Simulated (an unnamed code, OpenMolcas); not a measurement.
**The same job for OpenMolcas**

The unnamed code runs this on C2H6BFN (SMILES [CH2]N(C)BF):

in.yaml:
```yaml
crystal:
  periodic: [false, false, false]
  atoms:
    - {symbol: C, position_ang: [0.701600, -0.104700, 1.290600]}
    - {symbol: N, position_ang: [0.130900, -0.117000, 0.039400]}
    - {symbol: C, position_ang: [-0.917500, 0.860900, -0.196900]}
    - {symbol: B, position_ang: [0.535300, -1.024300, -0.960300]}
    - {symbol: F, position_ang: [-0.055300, -0.989500, -2.159600]}
    - {symbol: H, position_ang: [1.484100, -0.813100, 1.510600]}
    - {symbol: H, position_ang: [0.353500, 0.610300, 2.019600]}
    - {symbol: H, position_ang: [-1.295100, 0.759800, -1.211800]}
    - {symbol: H, position_ang: [-1.742000, 0.710000, 0.505000]}
    - {symbol: H, position_ang: [-0.528600, 1.873800, -0.062400]}
    - {symbol: H, position_ang: [1.398600, -1.823200, -0.753800]}
basis:
  gaussian:
    orbitals: def2-SVP
magnetization:
  spin_polarized: true
  initial_magnetization: 1
hamiltonian:
  xc: {name: revPBE}
accuracy: high
output: {orbitals: {seedname: orbitals}}
```

```bash
$ dft run in.yaml --threads 1 --pin off --max-ram 3480MiB --events-out events.jsonl --progress --plain --runs-dir runs
```

The coordinates come from a PBE0-D4/def2-TZVP relaxation. This is one conformer, not always the lowest.

It gives a total energy of -259.021484 Eh.

Question: Write the same calculation for OpenMolcas 26.06 as an input file of the program's own, asking for the gradient.

Answer: One way, which was run:

test.inp:
```
* C2H6BFN Kohn-Sham DFT
>>> EXPORT MOLCAS_PRINT=2

&GATEWAY
 BasLib = $CurrDir
 Coord
 11
 angstrom
 C        0.701600      -0.104700       1.290600
 N        0.130900      -0.117000       0.039400
 C       -0.917500       0.860900      -0.196900
 B        0.535300      -1.024300      -0.960300
 F       -0.055300      -0.989500      -2.159600
 H        1.484100      -0.813100       1.510600
 H        0.353500       0.610300       2.019600
 H       -1.295100       0.759800      -1.211800
 H       -1.742000       0.710000       0.505000
 H       -0.528600       1.873800      -0.062400
 H        1.398600      -1.823200      -0.753800
 Basis = def2-SVP
 Group = NoSym

&SEWARD
 GridInput
 Grid=UltraFine
 End of Grid

&SCF
 UHF
 Spin = 2
 KSDFT = revPBE
 Thresholds = 1e-10 1e-07 1e-07 1e-05
 PrOrbitals = 1 2

&ALASKA
```

```bash
$ export MOLCAS_MEM=1860
$ pymolcas test.inp > test.log
```

(Basis files named in the input come from the Basis Set Exchange and aren't shown.)

Its energy is -259.021485 Eh, the same as the first but for the last digit, at most.

Wall time with 11 atoms in the input: unnamed code, 14 s on one thread of Arm Neoverse V1. The times give a sense of scale. The hosts were shared, so the times are rough. The unnamed code was a development build.
